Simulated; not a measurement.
Values are calculated unless marked as measured or tabulated.
Species: neutral darmstadtium. Configuration: [Rn] 5f14 6d9 7s1 (a chosen configuration; the ground configuration is not known). Code: a radial shooting solver on a logarithmic mesh with Libxc functionals. Model: scalar-relativistic Kohn-Sham, PBEsol, spin-polarised, spherical densities, point nucleus; open shells are filled with parallel spins first (spin-orbit coupling, left out, can overturn this in heavy ions).

Normalised radial functions P(r) = r R(r), r in bohr:

```
   r/bohr * 5f down, o 7s down, + 6d down (the largest magnitude, 1.26, reaches the edge; | marks zero, & curves that meet)
0.0005377                             &o
0.0007346                             &o
 0.001004                             &o
 0.001371                             &o
 0.001873                             &o
 0.002559                             &o
 0.003496                             &o
 0.004776                             &o
 0.006524                             &o
 0.008913                             &
  0.01218                             &
  0.01664                            o*+
  0.02273                           o *+
   0.0313                           o |*+
  0.04276                             o* +
  0.05841                             | o*+
   0.0798                             |  o+ *
    0.109                             |&         *
   0.1489                          +o |              *
   0.2035                       +  o  |              *
    0.278                           + |o   *
   0.3798                  *          |    &
   0.5188    *                        o       +
   0.7088  *                   o      |+
   0.9683          *        +    o    |
    1.333            +       *        |    o
    1.822             +            *  |             o
    2.489                  +         *|              o
      3.4                       +     *         o
    4.645                          +  *    o
    6.346                            +* o
    8.669                             &
```

5f down: eigenvalue -55.448 eV, 1 radial node at r = 0.310 bohr, <r> = 0.752 bohr, 90 % of the charge inside 1.14 bohr. 7s down (empty): eigenvalue -7.564 eV, 6 radial nodes at r = 0.0105, 0.0459, 0.120, 0.259, 0.527, 1.15 bohr, <r> = 2.65 bohr, 90 % of the charge inside 3.92 bohr. 6d down: eigenvalue -5.202 eV, 3 radial nodes at r = 0.121, 0.310, 0.737 bohr, <r> = 1.94 bohr, 90 % of the charge inside 3.03 bohr.

The calculation behind this took 0.41 s of wall time on one thread (processor not recorded).
